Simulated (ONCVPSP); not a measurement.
# Lr (Z = 103): one change to an ONCV potential, before and after

```
Element                 : lawrencium (Lr)
Generator               : ONCVPSP 4.0.1
Type                    : optimised norm-conserving Vanderbilt (ONCV)
Functional              : PBE
Relativity              : scalar-relativistic
Frozen core             : [Xe] 4f14 5d10 5f14
Valence charge          : 11
Reference configuration : 6s2 6p6 6d1 7s1.75 (charge +0.25)
Partial waves           : 6s+7s: rc 1.75 bohr, ncon 3, nbas 6, qcut 5.6 1/bohr, 2 projectors; 6p: rc 2.20 bohr, ncon 4, nbas 8, qcut 7.2 1/bohr, 2 projectors, debl 3 Ha; 6d: rc 2.50 bohr, ncon 4, nbas 7, qcut 3.9 1/bohr, 2 projectors, debl 0.6 Ha
Local potential         : polynomial inside 1.60 bohr (lpopt 5, dvloc0 0 Ha)
Core correction         : Teter function, fcfact 5.25, rcfact 1.7
```

Change: s: qcut 4.1; p: qcut 5.3; d: qcut 2.9.

Cutoffs: the cutoffs (Ha) at which the residual kinetic energy of the hardest occupied pseudo-wave falls to 1 and 0.1 mHa per electron; they do not see the model core or the augmentation charge, which bear on the density cutoff. Errors are all-electron minus pseudo energies relative to the spin-unpolarised reference configuration.

Problem. What does the change do?

Solution. The potential gets harder (14 Ha and 22 Ha → 26 Ha and 48 Ha); the errors of the 4 common tests hardly move; the range in which the s phases agree narrows (upper end 4.4 → 1.6); the range in which the d phases agree narrows (upper end at the end of the scan → 2.1); neither file shows a bound ghost.

| quantity | base | changed |
| --- | --- | --- |
| cutoff, loose | 14 Ha | 26 Ha |
| cutoff, tight | 22 Ha | 48 Ha |
| loose cutoff by channel | s 13 Ha, p 14 Ha, d 6.9 Ha | s 26 Ha, p 7.1 Ha, d 19 Ha |
| bound ghosts | none | none |
| GHOST(+) flags under 300 eV | s at 140.5 eV | d at 98.9 eV |
| error for 6s2 6p6 6d1 7s2, meV [ΔE -1.46 eV] | -0.1 | -0.2 |
| error for 6s2 6p6 6d1 7s1, meV [ΔE 6.53 eV] | -27 | -29 |
| error for 6s2 6p6 6d1 7s0, meV [ΔE 20.72 eV] | -233 | -242 |
| error for 6s2 6p6 6d1.5 7s1.5, meV [ΔE 0.49 eV] | -3.8 | -3.8 |
| s: phases at 1.77 bohr within 0.05 rad from the reference energy up to (Ha; the scan ends near 5) | 4.4 | 1.6 |
| p: phases at 2.24 bohr within 0.05 rad from the reference energy up to (Ha; the scan ends near 5) | to the end of the scan | to the end of the scan |
| d: phases at 2.54 bohr within 0.05 rad from the reference energy up to (Ha; the scan ends near 5) | to the end of the scan | 2.1 |
| rms error of d²Exc/dni dnj with the model core, mHa | 2.42 | 2.57 |

Time and hardware: of two timed runs behind this, the shorter needed 4.6 s of wall time and the longer 4.7 s, on one thread (processor not recorded).
